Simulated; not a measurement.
Values are calculated unless marked as measured or tabulated.
The zinc ion Zn2+, 28 electrons, occupied as [Ar] 3d8 4f2 (not the ground configuration).

Level of theory: Dirac Kohn-Sham, PBE, spin-unpolarised, spherical densities, point nucleus; open shells fill j = l - 1/2 first (a radial shooting solver on a logarithmic mesh with Libxc functionals).

Energy parts (eV):
part                       energy
total                  -48766.945
kinetic                 49678.400
electron-nucleus      -116264.743
Hartree                 19720.087
exchange-correlation    -1900.689

Orbitals (lengths in bohr, moments of r in powers of bohr):
orbital  occ.  eigenvalue (eV)      <r>
1s1/2       2        -9577.923  0.05031
2s1/2       2        -1213.377   0.2259
2p1/2       2        -1075.069   0.1959
2p3/2       4        -1051.204   0.1993
3s1/2       2        -181.9797   0.6719
3p1/2       2        -137.8653   0.6905
3p3/2       4        -134.6773   0.7002
3d3/2       4         -60.8577   0.7720
3d5/2       4         -60.4289   0.7759
4f5/2       2          -7.3994    4.844
4f7/2       0          -7.3991    4.845

The highest occupied level is 4f5/2 at -7.399 eV. Summed over all electrons, <r^2> = 63.59 bohr^2, which gives a Langevin (diamagnetic) susceptibility term of -50.4 x 10^-6 cm^3/mol. The density falls to 0.001 e/bohr^3 at r = 5.53 bohr.

The run behind this needed 0.15 s of wall time on one thread (processor not recorded).
